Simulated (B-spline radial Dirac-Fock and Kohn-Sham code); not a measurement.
The computed values come from a radial atomic solver: relaxed Dirac-Fock hole states (ΔSCF) with Breit and QED corrections and a finite nucleus. The model has no electron correlation.

Q: Identify the element and charge state from the binding energies below (tabulated ground configuration; the least bound level is included).

```
level  binding energy (eV)
   2s              35515.5
2p1/2              34621.4
2p3/2              28452.9
   3s              13762.9
3p1/2              13393.5
3p3/2              11760.5
   3d              11156.0
```

A: Md⁸¹⁺: Z = 101 with 20 electrons, [Ar] 3d2.

Q: An atom or ion in its tabulated ground configuration has these computed binding energies (the last is its least bound level). Which is it?

| level | binding energy (eV) |
| --- | --- |
| L1 | 13299.6 |
| L2 | 12722.9 |
| L3 | 11300.1 |
| M2 | 3449.1 |
| N1 | 1338.7 |
| N4 | 966.8 |
| N6,7 | 734.3 |

A: Re²⁴⁺: Z = 75 with 51 electrons, [Kr] 4d10 4f5.
